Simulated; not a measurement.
Harmonic frequencies (cm⁻¹) at PBE0-D4/def2-TZVP from the program: 67, 96, 152, 309, 338, 387, 487, 498, 705, 882, 882, 929, 941, 949, 1010, 1141, 1221, 1239, 1379, 1438, 2201, 2204, 2206, 2620, 2931, 2945, 3861.

Each molecule was computed in one conformer, which needn't be the lowest.

**Question.** Which molecule is it?
A. `OCB[SiH3]`
B. `BC[SiH2]O`
C. `COB[SiH3]`
D. `BCO[SiH3]`

**Answer.** A.

Wall times of runs on species here: PBE0-D4/def2-TZVP vibrational analysis (4 runs), 2 to 3.1 min each. They ran on 2 threads of various AMD EPYC, Arm Neoverse and Intel Xeon processors. Shared hosts; development build.
